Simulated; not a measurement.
Born–Oppenheimer molecular dynamics of C$_{3}$H$_{7}$ClSi (12 atoms, charge 0, multiplicity 1). It starts from a relaxed structure.

Computed with an electronic-structure code, RKS r2SCAN/6-31G.

```yaml
ensemble: NVT, Nosé–Hoover chain
time_step: 0.25 fs
steps_asked: 250
set_temperature: 300 K
thermostat: time constant 1 fs, chain length 1
seed: 800495
```

Frames 0.25 fs apart, positions in Å, forces in eV/Å.

Velocities at 52.5 fs (Å/ps):

```
C -5.17 -3.69 0.11
C -0.58 4.82 -0.52
Si 1.10 0.32 -1.93
C 6.90 -1.49 0.60
Cl 0.42 -0.61 0.71
H -2.79 1.68 0.09
H 2.76 14.34 33.83
H -10.17 0.65 2.56
H -24.33 -22.67 -8.66
H -15.11 27.11 -7.56
H 4.54 -11.15 -11.48
H -14.10 6.89 17.93
```

```xyz
12
Properties=species:S:1:pos:R:3:forces:R:3 time_fs=52.5 energy_less_start_eV=0.429 T=245
C -1.383 -0.725 0.470 -0.14 -0.47 -0.60
C -0.249 0.301 0.457 -0.55 1.07 -0.39
Si 1.543 -0.272 0.224 0.50 -1.39 0.87
C 0.370 0.630 -0.943 0.10 0.43 -0.05
Cl 0.760 2.411 -1.483 -0.19 -0.33 0.53
H -1.397 -1.319 1.399 0.07 0.22 -0.08
H -1.244 -1.446 -0.366 0.03 0.15 0.38
H -2.396 -0.300 0.314 0.45 0.18 0.15
H -0.442 1.198 1.051 0.07 -0.06 0.05
H 2.782 0.083 0.964 0.00 0.80 -0.07
H 1.546 -1.769 0.330 -0.07 -0.12 -0.62
H -0.033 0.195 -1.840 -0.27 -0.50 -0.16
12
Properties=species:S:1:pos:R:3:forces:R:3 time_fs=52.75 energy_less_start_eV=0.419 T=246
C -1.384 -0.726 0.470 -0.16 -0.26 -0.44
C -0.249 0.302 0.456 -0.56 0.88 -0.47
Si 1.543 -0.272 0.223 0.46 -1.42 0.87
C 0.372 0.630 -0.943 0.08 0.48 0.02
Cl 0.760 2.411 -1.483 -0.19 -0.33 0.53
H -1.397 -1.318 1.399 0.07 0.22 -0.05
H -1.243 -1.442 -0.358 0.05 -0.02 0.16
H -2.398 -0.300 0.315 0.49 0.16 0.15
H -0.448 1.192 1.048 0.07 0.11 0.14
H 2.778 0.090 0.962 0.03 0.80 -0.06
H 1.548 -1.772 0.327 -0.06 -0.07 -0.61
H -0.037 0.197 -1.836 -0.29 -0.54 -0.24
12
Properties=species:S:1:pos:R:3:forces:R:3 time_fs=53 energy_less_start_eV=0.414 T=249
C -1.385 -0.727 0.470 -0.17 -0.04 -0.27
C -0.249 0.303 0.456 -0.56 0.68 -0.55
Si 1.543 -0.272 0.223 0.41 -1.46 0.87
C 0.373 0.629 -0.943 0.05 0.52 0.08
Cl 0.761 2.411 -1.483 -0.18 -0.34 0.52
H -1.398 -1.317 1.399 0.06 0.22 -0.02
H -1.242 -1.438 -0.349 0.07 -0.20 -0.07
H -2.400 -0.299 0.316 0.53 0.14 0.15
H -0.454 1.187 1.046 0.07 0.27 0.24
H 2.775 0.097 0.960 0.06 0.79 -0.04
H 1.549 -1.775 0.323 -0.06 -0.02 -0.60
H -0.040 0.198 -1.832 -0.30 -0.57 -0.31
12
Properties=species:S:1:pos:R:3:forces:R:3 time_fs=53.25 energy_less_start_eV=0.411 T=255
C -1.387 -0.728 0.470 -0.17 0.19 -0.09
C -0.249 0.304 0.456 -0.55 0.49 -0.63
Si 1.544 -0.272 0.222 0.37 -1.49 0.87
C 0.375 0.629 -0.943 0.02 0.55 0.13
Cl 0.761 2.411 -1.483 -0.18 -0.34 0.52
H -1.399 -1.317 1.399 0.06 0.21 0.02
H -1.242 -1.435 -0.341 0.09 -0.39 -0.30
H -2.402 -0.299 0.317 0.55 0.13 0.14
H -0.460 1.181 1.044 0.07 0.44 0.34
H 2.771 0.105 0.958 0.09 0.78 -0.03
H 1.550 -1.778 0.319 -0.05 0.03 -0.59
H -0.044 0.199 -1.827 -0.30 -0.59 -0.37
12
Properties=species:S:1:pos:R:3:forces:R:3 time_fs=53.5 energy_less_start_eV=0.412 T=264
C -1.388 -0.729 0.470 -0.17 0.42 0.10
C -0.250 0.306 0.456 -0.54 0.29 -0.71
Si 1.544 -0.272 0.222 0.33 -1.53 0.87
C 0.377 0.629 -0.942 -0.03 0.57 0.16
Cl 0.761 2.411 -1.482 -0.17 -0.34 0.52
H -1.399 -1.316 1.398 0.06 0.20 0.05
H -1.241 -1.432 -0.332 0.11 -0.59 -0.54
H -2.404 -0.299 0.318 0.57 0.11 0.14
H -0.466 1.176 1.043 0.06 0.60 0.44
H 2.767 0.113 0.956 0.12 0.77 -0.02
H 1.551 -1.781 0.315 -0.04 0.08 -0.58
H -0.048 0.200 -1.824 -0.30 -0.60 -0.42
12
Properties=species:S:1:pos:R:3:forces:R:3 time_fs=53.75 energy_less_start_eV=0.416 T=274
C -1.389 -0.730 0.470 -0.17 0.66 0.29
C -0.250 0.307 0.456 -0.54 0.11 -0.79
Si 1.544 -0.272 0.222 0.29 -1.55 0.87
C 0.379 0.628 -0.942 -0.07 0.59 0.18
Cl 0.761 2.410 -1.482 -0.16 -0.34 0.51
H -1.400 -1.315 1.398 0.06 0.20 0.09
H -1.240 -1.429 -0.324 0.14 -0.79 -0.79
H -2.405 -0.298 0.319 0.58 0.10 0.13
H -0.472 1.171 1.041 0.06 0.76 0.53
H 2.764 0.122 0.954 0.15 0.76 -0.01
H 1.552 -1.784 0.311 -0.03 0.13 -0.57
H -0.053 0.200 -1.820 -0.29 -0.61 -0.45
12
Properties=species:S:1:pos:R:3:forces:R:3 time_fs=54 energy_less_start_eV=0.422 T=287
C -1.391 -0.731 0.470 -0.16 0.89 0.48
C -0.250 0.309 0.455 -0.53 -0.07 -0.85
Si 1.545 -0.272 0.221 0.26 -1.58 0.86
C 0.381 0.628 -0.942 -0.13 0.60 0.19
Cl 0.761 2.410 -1.482 -0.16 -0.34 0.51
H -1.400 -1.314 1.399 0.06 0.19 0.13
H -1.239 -1.426 -0.316 0.17 -0.99 -1.03
H -2.406 -0.297 0.320 0.58 0.09 0.12
H -0.478 1.167 1.040 0.05 0.90 0.62
H 2.760 0.132 0.952 0.17 0.74 0.00
H 1.553 -1.786 0.306 -0.02 0.18 -0.56
H -0.058 0.200 -1.816 -0.28 -0.60 -0.47
12
Properties=species:S:1:pos:R:3:forces:R:3 time_fs=54.25 energy_less_start_eV=0.428 T=302
C -1.392 -0.732 0.470 -0.14 1.11 0.66
C -0.251 0.310 0.455 -0.52 -0.24 -0.91
Si 1.545 -0.273 0.221 0.22 -1.60 0.87
C 0.383 0.628 -0.942 -0.20 0.60 0.18
Cl 0.761 2.410 -1.482 -0.15 -0.34 0.50
H -1.401 -1.312 1.399 0.05 0.18 0.17
H -1.238 -1.424 -0.308 0.19 -1.18 -1.26
H -2.406 -0.297 0.321 0.57 0.08 0.11
H -0.484 1.163 1.039 0.05 1.03 0.69
H 2.756 0.143 0.950 0.19 0.73 0.01
H 1.554 -1.789 0.300 -0.01 0.23 -0.54
H -0.063 0.199 -1.813 -0.25 -0.59 -0.47
12
Properties=species:S:1:pos:R:3:forces:R:3 time_fs=54.5 energy_less_start_eV=0.435 T=317
C -1.394 -0.733 0.470 -0.11 1.32 0.82
C -0.251 0.312 0.454 -0.51 -0.38 -0.95
Si 1.545 -0.273 0.220 0.19 -1.61 0.87
C 0.384 0.628 -0.942 -0.28 0.60 0.16
Cl 0.761 2.410 -1.482 -0.15 -0.35 0.50
H -1.401 -1.311 1.399 0.05 0.17 0.21
H -1.236 -1.423 -0.301 0.21 -1.36 -1.47
H -2.406 -0.296 0.322 0.55 0.07 0.09
H -0.491 1.159 1.039 0.05 1.14 0.75
H 2.752 0.154 0.947 0.20 0.70 0.01
H 1.555 -1.792 0.294 0.00 0.27 -0.52
H -0.068 0.198 -1.810 -0.22 -0.57 -0.46
12
Properties=species:S:1:pos:R:3:forces:R:3 time_fs=54.75 energy_less_start_eV=0.440 T=332
C -1.395 -0.734 0.470 -0.06 1.50 0.96
C -0.251 0.313 0.454 -0.51 -0.51 -0.98
Si 1.546 -0.273 0.220 0.17 -1.62 0.87
C 0.386 0.628 -0.941 -0.37 0.58 0.12
Cl 0.761 2.410 -1.481 -0.14 -0.35 0.49
H -1.402 -1.309 1.399 0.05 0.16 0.25
H -1.235 -1.422 -0.294 0.23 -1.51 -1.65
H -2.406 -0.295 0.324 0.52 0.06 0.07
H -0.498 1.155 1.039 0.06 1.22 0.79
H 2.749 0.167 0.945 0.21 0.68 0.02
H 1.556 -1.795 0.287 0.01 0.32 -0.51
H -0.074 0.197 -1.807 -0.17 -0.54 -0.43
12
Properties=species:S:1:pos:R:3:forces:R:3 time_fs=55 energy_less_start_eV=0.442 T=346
C -1.397 -0.734 0.471 -0.01 1.64 1.06
C -0.252 0.315 0.453 -0.51 -0.60 -0.98
Si 1.546 -0.273 0.220 0.15 -1.62 0.88
C 0.388 0.627 -0.941 -0.47 0.56 0.06
Cl 0.761 2.409 -1.481 -0.14 -0.35 0.48
H -1.402 -1.308 1.400 0.05 0.15 0.28
H -1.233 -1.422 -0.289 0.24 -1.62 -1.79
H -2.406 -0.294 0.326 0.49 0.06 0.05
H -0.504 1.153 1.039 0.08 1.27 0.82
H 2.745 0.179 0.943 0.22 0.65 0.02
H 1.557 -1.798 0.280 0.02 0.36 -0.49
H -0.080 0.195 -1.804 -0.12 -0.50 -0.39
12
Properties=species:S:1:pos:R:3:forces:R:3 time_fs=55.25 energy_less_start_eV=0.440 T=356
C -1.398 -0.735 0.471 0.07 1.74 1.11
C -0.252 0.316 0.453 -0.51 -0.66 -0.96
Si 1.546 -0.274 0.219 0.13 -1.62 0.88
C 0.390 0.627 -0.941 -0.57 0.53 0.00
Cl 0.761 2.409 -1.481 -0.13 -0.35 0.47
H -1.403 -1.306 1.401 0.04 0.14 0.31
H -1.231 -1.424 -0.284 0.24 -1.69 -1.88
H -2.405 -0.293 0.327 0.44 0.06 0.03
H -0.511 1.151 1.040 0.10 1.29 0.82
H 2.741 0.193 0.940 0.22 0.62 0.01
H 1.558 -1.800 0.273 0.04 0.40 -0.47
H -0.086 0.193 -1.801 -0.06 -0.46 -0.34
```

Of the whole run (62 fs, mean temperature of the second half 301 K): The conserved energy stayed within 0.11 meV per atom of its start (net change 0.048 meV per atom), so the integration is sound. A run of 0.062 ps of so small a system gives no equilibrium averages. Limits of this set-up: no polarisation functions.

Time of the run: 25 min on 2 threads of Arm Neoverse N1, with other jobs on the host, peak memory 0.15 GiB.
